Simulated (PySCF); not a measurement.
Intended: Br₂Sn, charge +1, doublet, at a GFN2-xTB geometry (such geometries of metal compounds can be far from the true shape) (a state made from the parent by changing its charge; the spin is typed, not shown lowest) (core potentials on Sn), PySCF with HF/def2-SVP.

PySCF was given this input:
```python
from pyscf import gto, scf

mol = gto.M(
    atom='''
Sn   -0.022827   -0.001016    1.021012
Br    1.036393    1.686731   -0.704810
Br   -1.003783   -1.685280   -0.753778
''',
    basis='def2-svp',
    ecp={'Sn': 'def2-svp'},
    charge=1,
    spin=1,
    verbose=4,
)

mf = scf.RHF(mol)
mf.kernel()
mf.analyze()
```

The log (banner, timings and long lists left out):

```
PySCF version 2.14.0

[INPUT] verbose = 4
[INPUT] num. atoms = 3
[INPUT] num. electrons = 91
[INPUT] charge = 1
[INPUT] spin (= nelec alpha-beta = 2S) = 1
[INPUT] symmetry False subgroup None
[INPUT] Mole.unit = angstrom
[INPUT] Symbol           X                Y                Z      unit          X                Y                Z       unit  Magmom
[...]
nuclear repulsion = 473.61330572534
number of shells = 34
number of NR pGTOs = 209
number of NR cGTOs = 90
basis = def2-svp
ecp = {'Sn': 'def2-svp'}

******** <class 'pyscf.scf.rohf.ROHF'> ********
method = ROHF
initial guess = minao
damping factor = 0
level_shift factor = 0
DIIS = <class 'pyscf.scf.diis.CDIIS'>
diis_start_cycle = 1
diis_space = 8
diis_damp = 0
SCF conv_tol = 1e-09
SCF conv_tol_grad = None
SCF max_cycles = 50
direct_scf = True
direct_scf_tol = 1e-13
num. doubly occ = 45  num. singly occ = 1
Set gradient conv threshold to 3.16228e-05
init E= -5332.1251091066
[...]
cycle= 1 E= -5356.37674529048  delta_E= -24.3  |g|=  1.8  |ddm|= 4.54
[...]
cycle= 2 E= -5356.82219012793  delta_E= -0.445  |g|= 1.21  |ddm|= 3.14
[...]
cycle= 3 E= -5357.30712410718  delta_E= -0.485  |g|= 0.167  |ddm|= 1.42
[...]
cycle= 4 E= -5357.31421356442  delta_E= -0.00709  |g|= 0.0465  |ddm|= 0.14
[...]
cycle= 5 E= -5357.31567124071  delta_E= -0.00146  |g|= 0.0171  |ddm|= 0.062
[...]
cycle= 6 E= -5357.31618039092  delta_E= -0.000509  |g|= 0.00485  |ddm|= 0.0499
[...]
cycle= 7 E= -5357.31622276183  delta_E= -4.24e-05  |g|= 0.00162  |ddm|= 0.015
[...]
cycle= 8 E= -5357.31622709073  delta_E= -4.33e-06  |g|= 0.000564  |ddm|= 0.00543
[...]
cycle= 9 E= -5357.31622795295  delta_E= -8.62e-07  |g|= 0.000319  |ddm|= 0.00229
[...]
cycle= 10 E= -5357.3162285478  delta_E= -5.95e-07  |g|= 0.000183  |ddm|= 0.00244
[...]
cycle= 11 E= -5357.31622887266  delta_E= -3.25e-07  |g|= 5.8e-05  |ddm|= 0.00278
[...]
cycle= 12 E= -5357.31622889989  delta_E= -2.72e-08  |g|= 2.22e-05  |ddm|= 0.00081
[...]
cycle= 13 E= -5357.3162289024  delta_E= -2.51e-09  |g|= 1.12e-05  |ddm|= 0.000196
[...]
cycle= 14 E= -5357.31622890281  delta_E= -4.07e-10  |g|= 2.88e-06  |ddm|= 9.5e-05
[...]
Extra cycle  E= -5357.31622890283  delta_E= -2e-11  |g|= 1.5e-06  |ddm|= 8.49e-06
converged SCF energy = -5357.31622890283
**** SCF Summaries ****
Total Energy =                       -5357.316228902831426
Nuclear Repulsion Energy =             473.613305725339615
One-electron Energy =                -8467.305674969709798
Two-electron Energy =                 2636.376140341538758
Two-electron Coulomb Energy =         2832.551631134144372
DFT Exchange-Correlation Energy =     -196.175490792605615
HOMO-LUMO gap [eV] =                     6.585605651745603
**** MO energy ****
                Roothaan           | alpha              | beta
[...]
WARN: System has nonzero charge 1; the dipole moment is origin-dependent.
Location of origin: [0. 0. 0.]

Dipole moment(X, Y, Z, Debye): -0.11641, -0.00518,  5.20674
```

Question: What went wrong, and how is it mended?

Answer: A restricted method was typed for an open shell. The run ends without an error, but with the result of another method (restricted open-shell): -5357.31623 Eh against -5357.32745 Eh for the correct input (7.04 kcal/mol). Signs: <S^2> 0.75 in place of 0.85. Mend: use the unrestricted one.
```diff
-mf = scf.RHF(mol)
+mf = scf.UHF(mol)
 mf.kernel()
```
